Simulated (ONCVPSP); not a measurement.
## curium (Cm): one change to an ONCV potential, before and after

Cm, optimised norm-conserving Vanderbilt (ONCV), made with ONCVPSP 4.0.1 (PBE, scalar-relativistic). Core [Xe] 4f14 5d10, reference 5f6 6s2 6p6 6d2 7s2. Waves: 6s+7s: rc 2.50 bohr, ncon 4, nbas 9, qcut 4.6 1/bohr, 2 projectors; 6p: rc 2.40 bohr, ncon 4, nbas 7, qcut 6.7 1/bohr, 2 projectors, debl 4 Ha; 6d: rc 3.85 bohr, ncon 4, nbas 9, qcut 3.2 1/bohr, 1 projector; 5f: rc 1.30 bohr, ncon 4, nbas 9, qcut 12.4 1/bohr, 1 projector. Local part: polynomial inside 1.25 bohr (lpopt 5, dvloc0 0 Ha). Core correction: none.

Change: local potential polynomial inside 1.25 bohr (lpopt 5, dvloc0 3 Ha).

Cutoffs: the cutoffs (Ha) at which the residual kinetic energy of the hardest occupied pseudo-wave falls to 1 and 0.1 mHa per electron; they do not see the model core or the augmentation charge, which bear on the density cutoff. Errors are all-electron minus pseudo energies relative to the spin-unpolarised reference configuration.

Question: Predict the effect on cutoff, ghosts and configuration errors.

Answer: The potential gets neither clearly harder nor softer (61 Ha and 69 Ha → 61 Ha and 69 Ha); both files keep a bound ghost (s); the lowest positive-energy flag moves from d at 36.3 eV to d at 63.5 eV; of the 4 tests that both files solve, the error grows in 0 and shrinks in 4 by more than 15 % and 0.3 meV (median size 184.5 → 114.3 meV); the range in which the p phases agree widens (upper end 2.3 → 4.0).

```csv
quantity,base,changed
"cutoff, loose",61 Ha,61 Ha
"cutoff, tight",69 Ha,69 Ha
bound ghosts,s,s
GHOST(+) flags under 300 eV,"d at 36.3 eV, p at 64.1 eV","d at 63.5 eV, p at 109.7 eV"
"error for 5f7 6s2 6p6 6d1 7s2, meV [ΔE -6.30 eV]",-206,-138
"error for 5f7 6s2 6p6 6d1 7s1, meV [ΔE 0.84 eV]",-163,-91
"error for 5f7 6s2 6p6 6d1 7s0, meV [ΔE 13.67 eV]",-113,-35
"error for 5f8 6s2 6p6 6d1 7s0, meV [ΔE -0.72 eV]",-329,-188
s: phases at 2.53 bohr within 0.05 rad from the reference energy up to (Ha; the scan ends near 5),3.2,3.5
p: phases at 2.43 bohr within 0.05 rad from the reference energy up to (Ha; the scan ends near 5),2.3,4.0
d: phases at 3.90 bohr within 0.05 rad from the reference energy up to (Ha; the scan ends near 5),0.3,0.3
f: phases at 1.32 bohr within 0.05 rad from the reference energy up to (Ha; the scan ends near 5),4.5,4.1
```

 A true bound ghost makes a file unfit for plane-wave use even where its test errors are small: the radial tests pick states by their node count and pass the ghost by.

Cost: of two timed runs behind this, the shorter took 5.2 s of wall time and the longer 5.5 s, on one thread (processor not recorded).
